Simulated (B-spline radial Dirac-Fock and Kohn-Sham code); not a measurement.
Fm²⁺: non-radiative channels of the 3p1/2 vacancy

System: fermium as Fm²⁺ in the configuration [Rn] 5f12.

Method: one-electron (LDA, Dirac) transition rates at Dirac-Fock energies. Computed with an atomic code on a B-spline grid. Kinetic energies are configuration averages from the vacuum level; the two-hole energies are estimated from single-hole states.

```csv
transition,kinetic energy (eV),width (meV),share (%)
M2-M4N2,197.9,856,5.4
M2-M3N4,230.5,195,1.2
M2-M3N5,299.1,335,2.1
M2-M5N2,457.6,963,6.1
M2-M4N3,578.7,433,2.7
M2-M3N6,–,463,2.9
M2-M3N7,–,355,2.3
M2-M4N4,891.7,274,1.7
M2-M4N5,957.8,538,3.4
M2-M4N6,–,2680,17.0
M2-M4N7,–,4250,27.0
M2-M4O1,1527.3,215,1.4
M2-M4O2,1611.6,181,1.1
M2-M4O6,1988.5,203,1.3
M2-M4O7,1990.7,331,2.1
M2-N2N5,3961.8,256,1.6
```

A dash stands for an energy that rests on an unreliable hole state.

Coster-Kronig rates are the weakest part of this model and often come out 1.5 to 2.5 times too large. The listed channels hold 80 % of the non-radiative rate. Summed by principal shells, of 15.7 eV in all: MMN 75.5 %, MMO 11.3 %, MNN 8.9 %, MNO 2.9 %, MMP 0.9 %, MNP 0.3 %.
